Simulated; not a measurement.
Reactions of H₆SeSi₂ (`[SiH3][SiH2][SeH]`).

Program: an electronic-structure code. Geometries: PBE0-D4/def2-TZVP. ΔE: electronic, gas phase. CCSD(T)/CBS adds triple-zeta CCSD(T) − MP2 to the extrapolated MP2 energy (def2 sets, frozen cores). This one scheme is used for every species. DFT in def2-TZVPP. For Br, Ge, Se outer-core shells are correlated without core-valence functions, which leaves a few kJ/mol of doubt a bond. Scalar relativity is left out up to krypton. Each species was taken in one conformer, which may not be the lowest.

```tsv
reaction	MP2/CBS(def2) (kcal/mol)	ωB97M-V (kcal/mol)	CCSD(T)/CBS(def2) (kcal/mol)
`[SiH3][SiH2][SeH]` + `[OH][AlH][SiH2]O` → `[OH][AlH][SiH2][SeH]` + `O[SiH2][SiH3]`	-2.6	-2.7	-2.5
`[SiH3][SiH2][SeH]` + `C=C(CCl)[SiH2]F` → `C=C([SeH])[SiH2]F` + `[SiH3][SiH2]CCl`	18.8	18.6	18.6
`[SiH3][SiH2][SeH]` + `O=CO[SiH3]` → `[SiH3]O[SiH2][SiH3]` + `O=C[SeH]`	-0.4	0.8	-0.4
`[SiH3][SiH2][SeH]` + `C[Si](O)(O)Br` → `C[Si](O)(Br)O[SiH3]` + `[SiH3][SeH]`	-25.6	-24.4	-24.1
`[SiH3][SiH2][SeH]` + `N=C(CN)CF` → `N[SiH]([SiH3])[SeH]` + `CC(=N)CF`	-31.4	-29.2	-29.7
`[SiH3][SiH2][SeH]` + `N=C=C(O)F` → `N=C=C(F)[SiH3]` + `O[SiH2][SeH]`	-46.5	-41.9	-42.5
`[SiH3][SiH2][SeH]` + `O=CO` → `O=CO[SiH2][SiH3]` + H₂Se	-2.2	-3.7	-3.1
`[SiH3][SiH2][SeH]` + `OBF` → `FBO[SiH2][SiH3]` + H₂Se	-2.5	-4.4	-3.6
`[SiH3][SiH2][SeH]` + `[CH3][Al]([NH2])[OH]` → `N[SiH2][SiH3]` + `[CH3][Al]([OH])[SeH]`	-1.6	-2.2	-1.7
`[SiH3][SiH2][SeH]` + `[SH][GeH3]` → `[SiH3][SiH2][S][GeH3]` + H₂Se	-0.6	-0.3	-0.3
```

Largest T1 diagnostic: 0.016, for `O=CO`.

Wall-clock times of runs on species here (3 to 13 atoms): PBE0-D4/def2-TZVPP single point (29 runs), 0.56 to 14 s each on 2 to 4 threads, plus one NVIDIA H100 GPU for 2 of the runs; PBE0-D4/def2-TZVP vibrational analysis (21 runs), 4.5 s to 3.9 min each on 2 to 4 threads, plus one NVIDIA H100 GPU for one of the runs. They ran on various AMD EPYC, Arm Neoverse and Intel Xeon processors (where recorded). Some hosts and some GPUs were shared, and the program was a development build.
